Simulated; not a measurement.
Values are calculated unless marked as measured or tabulated.
Species: Tc+. Configuration: [Kr] 4d5 5s1. Level of theory: non-relativistic Kohn-Sham, r2SCAN, spin-polarised, spherical densities, point nucleus; open shells are filled with parallel spins first (spin-orbit coupling, left out, can overturn this in heavy ions); meta-GGA in the generalised Kohn-Sham scheme; relativity is left out, which matters for an element this heavy (a radial shooting solver on a logarithmic mesh with Libxc functionals).

Unscreened Slater integrals over Kohn-Sham orbitals (cm^-1). They are taken over the spin-up orbitals.

integral,value
"F0(5s,5s)",65412
"F0(5s,4d)",78662
"G2(5s,4d)",14745
"F0(5s,4p)",82171
"G1(5s,4p)",5647.4
"F0(5s,4s)",82894
"G0(5s,4s)",3750.8
"F0(4d,4d)",122330
"F2(4d,4d)",60732
"F4(4d,4d)",39466
"F0(4d,4p)",139530
"F2(4d,4p)",67908
"G1(4d,4p)",84695
"G3(4d,4p)",51538
"F0(4d,4s)",143530
"G2(4d,4s)",61728
"F0(4p,4p)",165910
"F2(4p,4p)",87409
"F0(4p,4s)",172700
"G1(4p,4s)",117960
"F0(4s,4s)",180480

Derived for the open shells (J is the average intra-shell exchange parameter used in DFT+U). 4d: Racah B = F2/49 - 5 F4/441 = 792.0 cm^-1, C = 35 F4/441 = 3132 cm^-1, C/B = 3.95, F4/F2 = 0.650, J = (F2 + F4)/14 = 7157 cm^-1.

Run time: the calculation behind this took 0.28 s (wall time) on one thread (processor not recorded).
